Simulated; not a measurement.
All-electron atom: Pa I in [Rn] 5f2 6d1 6f2 (not the ground configuration).

Calculated with a radial shooting solver on a logarithmic mesh with Libxc functionals: Dirac Kohn-Sham, PBE, spin-unpolarised, spherical densities, finite nucleus; open shells fill j = l - 1/2 first; Fermi nuclear charge, rms radius 5.6995 fm.

Energy parts (hartree):
| part | energy |
|---|---|
| total | -27285.9456 |
| kinetic | 33179.4671 |
| electron-nucleus | -70178.3052 |
| Hartree | 10181.5938 |
| exchange-correlation | -468.7013 |

Orbitals (lengths in bohr, moments of r in powers of bohr; <r^-3> diverges for s and p1/2):
| orbital | occ. | eigenvalue (hartree) | <r^4> | <r^2> | <r^-3> | <r> |
|---|---|---|---|---|---|---|
| 1s1/2 | 2 | -4139.280 | 2.080e-07 | 0.0002703 | - | 0.01388 |
| 2s1/2 | 2 | -770.0988 | 0.00002838 | 0.003988 | - | 0.05750 |
| 2p1/2 | 2 | -743.0392 | 0.00001626 | 0.002751 | - | 0.04660 |
| 2p3/2 | 4 | -609.8239 | 0.00003017 | 0.003918 | 33960 | 0.05669 |
| 3s1/2 | 2 | -193.8198 | 0.001010 | 0.02579 | - | 0.1496 |
| 3p1/2 | 2 | -181.3596 | 0.0008572 | 0.02317 | - | 0.1406 |
| 3p3/2 | 4 | -150.7583 | 0.001346 | 0.02931 | 8382 | 0.1588 |
| 3d3/2 | 4 | -130.6780 | 0.0008546 | 0.02203 | 1490 | 0.1370 |
| 3d5/2 | 6 | -124.4313 | 0.0009730 | 0.02367 | 1154 | 0.1424 |
| 4s1/2 | 2 | -49.18020 | 0.02065 | 0.1200 | - | 0.3258 |
| 4p1/2 | 2 | -43.55412 | 0.02107 | 0.1198 | - | 0.3242 |
| 4p3/2 | 4 | -35.62241 | 0.03182 | 0.1476 | 2196 | 0.3605 |
| 4d3/2 | 4 | -26.56634 | 0.03370 | 0.1476 | 364.8 | 0.3579 |
| 4d5/2 | 6 | -25.10268 | 0.03781 | 0.1566 | 275.1 | 0.3688 |
| 4f5/2 | 6 | -13.21384 | 0.04149 | 0.1518 | 67.24 | 0.3597 |
| 4f7/2 | 8 | -12.83657 | 0.04389 | 0.1563 | 63.02 | 0.3651 |
| 5s1/2 | 2 | -11.00367 | 0.3823 | 0.5218 | - | 0.6831 |
| 5p1/2 | 2 | -8.83724 | 0.4631 | 0.5690 | - | 0.7118 |
| 5p3/2 | 4 | -6.99317 | 0.7064 | 0.7022 | 508.4 | 0.7910 |
| 5d3/2 | 4 | -3.81075 | 1.239 | 0.9035 | 69.01 | 0.8917 |
| 5d5/2 | 6 | -3.53880 | 1.409 | 0.9623 | 51.32 | 0.9202 |
| 6s1/2 | 2 | -1.91555 | 9.381 | 2.559 | - | 1.514 |
| 6p1/2 | 2 | -1.29670 | 15.27 | 3.218 | - | 1.693 |
| 6p3/2 | 4 | -0.99602 | 25.35 | 4.136 | 79.99 | 1.920 |
| 5f5/2 | 2 | -0.34158 | 19.23 | 2.925 | 4.996 | 1.535 |
| 7s1/2 | 0 | -0.32664 | 341.9 | 15.25 | - | 3.691 |
| 5f7/2 | 0 | -0.31529 | 22.13 | 3.114 | 4.534 | 1.581 |
| 6d3/2 | 1 | -0.31246 | 133.9 | 8.964 | 5.929 | 2.791 |
| 6d5/2 | 0 | -0.28956 | 158.4 | 9.733 | 4.291 | 2.908 |
| 7p1/2 | 0 | -0.19958 | 823.6 | 23.27 | - | 4.541 |
| 7p3/2 | 0 | -0.16265 | 1394 | 30.38 | 9.765 | 5.192 |
| 7d3/2 | 0 | -0.05797 | 10440 | 84.79 | 0.5316 | 8.711 |
| 7d5/2 | 0 | -0.05586 | 11360 | 88.69 | 0.4083 | 8.913 |
| 6f5/2 | 2 | -0.02287 | 24670 | 127.0 | 0.03800 | 10.62 |
| 6f7/2 | 0 | -0.02266 | 25110 | 128.3 | 0.03862 | 10.68 |

The highest occupied level is 6f5/2 at -0.622 eV. The configuration is held as typed, so some empty levels lie below it. The density falls to 0.001 e/bohr^3 at r = 4.20 bohr. The electron density at the nucleus is 5.723e+06 e/bohr^3.

Cost: the calculation behind this took 0.22 s of wall time on one thread (processor not recorded).
